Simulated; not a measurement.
`C[Se][SiH2][Se]C`. Total charge 0; spin multiplicity 1. Geometry: relaxed with PBE0-D4/def2-TZVP. It is one conformer, not always the lowest.

```xyz
13

C     0.081   -0.628   -2.262
Se   -0.693    0.989   -1.479
Si    0.846    1.270    0.162
Se    1.002   -0.525    1.538
C    -0.869   -0.555    2.110
H    -0.654   -1.018   -2.963
H     1.002   -0.385   -2.788
H     0.271   -1.359   -1.477
H     0.400    2.493    0.878
H     2.220    1.442   -0.375
H    -1.017   -1.493    2.642
H    -1.070    0.283    2.775
H    -1.518   -0.515    1.237
```

What is the dipole moment at PBE/def2-TZVPP? (An estimate is asked.)

Computed: 1.08 D, with components (-0.59, -0.89, -0.11) D in this frame, pointing from negative to positive charge.

And with r2SCAN, B3LYP, ωB97M-V? (Best estimate.)

Computed: r2SCAN 1.11 D, B3LYP 1.01 D, ωB97M-V 0.97 D.

Give the Mulliken charges with PBE, r2SCAN, ωB97M-V in def2-TZVPP. (Best estimate.)

The calculation gave: 
```tsv
atom	PBE	r2SCAN	ωB97M-V
C1	-0.35	-0.24	-0.43
Se2	-0.09	-0.13	-0.09
Si3	0.15	0.23	0.11
Se4	-0.09	-0.13	-0.09
C5	-0.35	-0.24	-0.43
H6	0.13	0.10	0.15
H7	0.14	0.11	0.16
H8	0.13	0.11	0.15
H9	-0.04	-0.06	0.00
H10	-0.04	-0.06	0.00
H11	0.13	0.10	0.15
H12	0.14	0.11	0.16
H13	0.13	0.11	0.15
```

B3LYP here is the variant with VWN-RPA as its local correlation; programs differ in this.

Wall times of runs on this molecule (13 atoms): PBE0-D4/def2-TZVPP single point, 7.5 s; B97M-V/def2-TZVPP single point, 14 s; wB97M-V/def2-TZVPP single point, 24 s; PBE0-D4/def2-TZVP relaxation, 61 s; PBE0-D4/def2-TZVP vibrational analysis, 7.8 min. They ran on 4 threads of Intel Xeon Platinum 8175M. The hosts were shared with other jobs. The program was a development build.
